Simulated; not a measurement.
Reactions of C₂H₆BFO₂ (`COB(F)OC`).

Gas-phase electronic energies from the program, PBE0-D4/def2-TZVP geometries. CCSD(T)/CBS is the MP2 limit (def2-TZVPP, def2-QZVPP) plus CCSD(T) − MP2 in def2-TZVPP, frozen cores. This one scheme is used for every species. For Ga, Se outer-core shells are correlated without core-valence functions, which leaves a few kJ/mol of doubt a bond. Scalar relativity is left out up to krypton. One conformer a species, not always the lowest.

Problem. Order these by ΔE at CCSD(T)/CBS, lowest first. (Best estimate.)
A. `COB(F)OC` + `FC[SiH](F)S` → `COB(S)OC` + `FC[SiH](F)F`
B. `COB(F)OC` + `CO[SiH](F)[SeH]` → `CO[SiH](F)[Se]C` + `COB(O)F`
C. `COB(F)OC` + `CO[SiH2][SiH3]` → `COB(OC)OC` + `F[SiH2][SiH3]`
D. `COB(F)OC` + `CCC(C)C(C)C` → `CCC(C)(C)C(C)C` + `COB(O)F`
E. `COB(F)OC` + `C=C1C=C1S` → `COB(F)S` + `C=C1C=C1OC`
F. `COB(F)OC` + `CSC(C)N` → `COB(N)OC` + `CSC(C)F`
G. `COB(F)OC` + `BNC=C` → `BN(C)C=C` + `COB(O)F`
H. `COB(F)OC` + `[OH][GaH][SeH]` → `C[O][GaH][SeH]` + `COB(O)F`

Solution. D (-59.2 kJ/mol), B (-48.5 kJ/mol), G (-34.8 kJ/mol), C (-25.4 kJ/mol), A (-9.2 kJ/mol), H (+5.4 kJ/mol), F (+63.1 kJ/mol), E (+88.0 kJ/mol).

Largest T1 diagnostic: 0.013, for `C=C1C=C1S`.

Wall-clock times of runs on species here: PBE0-D4/def2-TZVP vibrational analysis (14 runs), 40 s to 3.6 min each. They ran on 2 to 8 threads of various AMD EPYC, Arm Neoverse and Intel Xeon processors (where recorded), plus one NVIDIA H100 GPU for one of the runs. Some shared hosts and GPUs; development build.
